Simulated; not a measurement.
Reactions of `[BH2][AlH][O][SiH3]`.

Isolated molecules relaxed with PBE0-D4/def2-TZVP; ΔE leaves out vibrations. CCSD(T)/CBS adds triple-zeta CCSD(T) − MP2 to the extrapolated MP2 energy (def2 sets, frozen cores). This one scheme is used for every species, atoms too. DFT in def2-TZVPP. No spin–orbit coupling; open shells (•) take unrestricted orbitals. Spin–orbit coupling would lower the free atoms: a little for Al, B, O, Si. def2 core potentials past Kr. Bonds to In, Sn are less sure, by a few kJ/mol each and by 10 to 20 or more in all where they break to atoms, as the def2 sets lack core-valence functions. One conformer a species, not always the lowest.

| reaction | CCSD(T)/CBS(def2) (eV) |
| --- | --- |
| `[BH2][AlH][O][SiH3]` + `FC1N[SiH2]1` → `BN1[SiH2]C1F` + `[AlH2][O][SiH3]` | ? |
| `[BH2][AlH][O][SiH3]` + `F[SiH]([SiH3])[SiH2]Cl` → `[BH2][Al]([SiH3])[O][SiH3]` + `F[SiH2][SiH2]Cl` | -0.08 |
| `[BH2][AlH][O][SiH3]` + `[BH2][SnH2][CH3]` → `[CH3][SnH2][BH][SiH3]` + `[BH2][AlH][OH]` | ? |
| `[BH2][AlH][O][SiH3]` → Al• + B• + 6 H• + O• + Si• | 33.17 |
| `[BH2][AlH][O][SiH3]` + CH₃NH₂ → `C[NH][AlH][O][SiH3]` + BH₃ | -1.29 |
| `[BH2][AlH][O][SiH3]` + `C[SiH2]O` → `[BH2][AlH][O][SiH2]C` + `O[SiH3]` | 0.00 |
| `[BH2][AlH][O][SiH3]` + `[CH3][AlH][CH]=O` → `[BH2][AlH][AlH][CH3]` + `O=CO[SiH3]` | ? |
| `[BH2][AlH][O][SiH3]` + `C[O][Al]([OH])[OH]` → `C[O][Al]([OH])[O][SiH3]` + `[BH2][AlH][OH]` | -0.01 |
| `[BH2][AlH][O][SiH3]` + `C[SiH2]C#N` → `[BH2][AlH][O][SiH2]C` + `N#C[SiH3]` | 0.01 |
| `[BH2][AlH][O][SiH3]` + `[OH][InH2]` → `[SiH3][O][InH2]` + `[BH2][AlH][OH]` | 0.00 |

Task: Fill in the missing values. (Best estimate.)

Result: The calculation gave: `[BH2][AlH][O][SiH3]` + `FC1N[SiH2]1` → `BN1[SiH2]C1F` + `[AlH2][O][SiH3]`: -1.70 eV; `[BH2][AlH][O][SiH3]` + `[BH2][SnH2][CH3]` → `[CH3][SnH2][BH][SiH3]` + `[BH2][AlH][OH]`: +1.16 eV; `[BH2][AlH][O][SiH3]` + `[CH3][AlH][CH]=O` → `[BH2][AlH][AlH][CH3]` + `O=CO[SiH3]`: +1.15 eV.

Largest T1 diagnostic: 0.018, for Al•.

Wall-clock times of runs on species here (4 to 13 atoms): PBE0-D4/def2-TZVPP single point (25 runs), 0.45 to 5 s each on 2 to 4 threads, plus one NVIDIA H100 GPU for one of the runs; PBE0-D4/def2-TZVP vibrational analysis (18 runs), 3.5 s to 3.4 min each on 2 to 4 threads, plus one NVIDIA H100 GPU for one of the runs. They ran on various AMD EPYC, Arm Neoverse and Intel Xeon processors (where recorded). Some hosts and some GPUs were shared, and the program was a development build.
